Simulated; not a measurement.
All-electron atom: Pa4+ in [Rn] 5f1.

Calculated with a radial shooting solver on a logarithmic mesh with Libxc functionals: scalar-relativistic Kohn-Sham, BLYP, spin-polarised, spherical densities, finite nucleus; open shells are filled with parallel spins first (spin-orbit coupling, left out, can overturn this in heavy ions); Fermi nuclear charge, rms radius 5.6995 fm.

Energy parts (hartree):
total: -27189.3645
kinetic: 31795.4175
electron-nucleus: -68543.6847
Hartree: 10021.3966
exchange-correlation: -462.4939

Orbitals (lengths in bohr, moments of r in powers of bohr; <r^-3> diverges for s and p1/2):
orbital  occ.  eigenvalue (hartree)       <r^4>  <r^-3>
1s up       1             -4150.313   2.077e-07       -
1s down     1             -4150.313   2.077e-07       -
2s up       1             -774.0016  0.00002860       -
2s down     1             -774.0016  0.00002860       -
2p up       3             -646.1211  0.00002573   45350
2p down     3             -646.1210  0.00002573   45350
3s up       1             -195.7236    0.001010       -
3s down     1             -195.7203    0.001010       -
3p up       3             -160.1020    0.001194   10950
3p down     3             -160.0986    0.001194   10950
3d up       5             -128.5565   0.0009207    1229
3d down     5             -128.5539   0.0009207    1229
4s up       1             -50.52901     0.02056       -
4s down     1             -50.52677     0.02056       -
4p up       3             -38.87997     0.02841    2861
4p down     3             -38.87810     0.02841    2861
4d up       5             -26.94230     0.03592   291.9
4d down     5             -26.94028     0.03591   291.9
4f up       7             -14.22403     0.04251   64.77
4f down     7             -14.22081     0.04247   64.77
5s up       1             -12.21113      0.3782       -
5s down     1             -12.19970      0.3774       -
5p up       3              -8.63023      0.6222   667.0
5p down     3              -8.61477      0.6206   668.4
5d up       5              -4.80533       1.291   55.14
5d down     5              -4.78542       1.288   55.29
5f up       1              -1.39751       9.713   5.618
5f down     0              -1.37604       9.972   5.597
6s up       1              -2.99057       8.305       -
6s down     1              -2.96888       8.366       -
6p up       3              -2.08264       17.42   120.8
6p down     3              -2.06529       17.64   119.7
6d up       0              -1.18530       61.85   7.168
6d down     0              -1.17551       63.26   7.034
7s up       0              -1.10919       154.1       -
7s down     0              -1.10403       156.3       -
7p up       0              -0.85805       305.1   29.90
7p down     0              -0.85470       309.1   29.66

The highest occupied level is 5f up at -38.028 eV. Spin moment in Bohr magnetons: 1. For comparison, the ionisation energy in NIST's Atomic Spectra Database is 44.3 eV (theoretical). In exact Kohn-Sham theory the highest level is minus the ionisation energy, but local and semilocal functionals leave it too shallow, through self-interaction and a potential that decays too fast; potentials with the right tail come closer. Summed over all electrons, <r^2> = 47.61 bohr^2, which gives a Langevin (diamagnetic) susceptibility term of -37.7 x 10^-6 cm^3/mol.

Time and hardware: the calculation behind this took 0.45 s of wall time on one thread (processor not recorded).
